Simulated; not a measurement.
Someone proposes this structure and relaxes it. C2H8F2Si2 (intended: SMILES F[SiH2]CC[SiH2]F), positions of Si2 and C4 exchanged.

```xyz
14

F      2.2986    -0.9311     1.3386
Si    -0.3722    -0.7907    -0.6885
C      0.7223     0.2756    -0.8001
C      1.6545     0.5356     0.8116
Si    -1.8978    -0.1775     0.2230
F     -2.4890     1.2114    -0.5287
H      0.7527     1.0758     1.8387
H      2.7468     1.4936     0.5867
H      1.4633    -0.0532    -1.5589
H      0.2939     1.2423    -1.1401
H     -0.6942    -1.0785    -1.7115
H      0.0181    -1.7013    -0.1863
H     -1.5668     0.1222     1.6232
H     -2.9299    -1.2241     0.1922
```
Charge 0, spin multiplicity 1.

Q: Does this structure survive relaxation with PBE0/def2-TZVP, restricted, and what comes out?

A: After 28 energy evaluations the energy has fallen by 1352.2 kJ/mol and it settles into the isomer that the exchange set up (every atom keeps its neighbours while the squeezed and stretched bonds relax), SMILES FCC[SiH2][SiH2]F. Against the start: Newly counted as bonds: F1–C4 (1.69 → 1.39 Å), C3–C4 (1.88 → 1.51 Å), C4–H7 (1.47 → 1.09 Å), C4–H8 (1.47 → 1.09 Å). The end point (C1): minimum.

Final geometry:
```xyz
14

F      1.7018    -0.3482     1.4716
Si    -0.2863    -0.9137    -0.8136
C      1.1619     0.3034    -0.7510
C      1.5388     0.7516     0.6405
Si    -2.0929    -0.2168     0.5142
F     -2.4910     1.2938     0.1169
H      0.7591     1.3810     1.0817
H      2.4819     1.3059     0.6515
H      2.0208    -0.1568    -1.2496
H      0.8881     1.1845    -1.3411
H     -0.7424    -1.0283    -2.2276
H      0.1159    -2.2708    -0.3552
H     -1.7650    -0.2149     1.9640
H     -3.2906    -1.0707     0.2976
```

Another start of this set ends 198.4 kJ/mol lower at this level (the intended structure, SMILES F[SiH2]CC[SiH2]F; C2). Bonds are judged by distance (1.2 times the sum of covalent radii, 1.32 for bridging hydrogen, 1.5 where pieces are held stiffly; atoms across a flat four-ring of two O, N, S or halogen bridges, and doubly bridged s-block atoms, are not joined).
